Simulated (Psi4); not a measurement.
Cl₂Se, charge +1, doublet (typed; the unrestricted solution is spin-contaminated), geometry from GFN2-xTB (a state made from the parent by changing its charge; the spin is typed, not shown lowest), with bond 2-1 at 2.0 times its length.

Psi4 was given this input:
```
memory 2 GB

molecule mol {
1 2
Se    0.001260    0.001146    0.645959
Cl    2.090065    2.528189   -1.946452
Cl   -1.048182   -1.266959   -0.641672
}

set {
  basis 6-31g**
  reference uks
}

energy('blyp')
print_variables()
```

Task: What <S^2> does BLYP/6-31G** run with Psi4 1.11 give?

Result: 1.753

Task: What is the nuclear repulsion energy at this geometry?

Result: 249.5561 Eh

The <S^2> belongs to the state on which the SCF converged, which isn't shown to be the lowest. The nuclear repulsion energy depends only on the nuclear charges and positions, not on the functional, basis or electronic state.
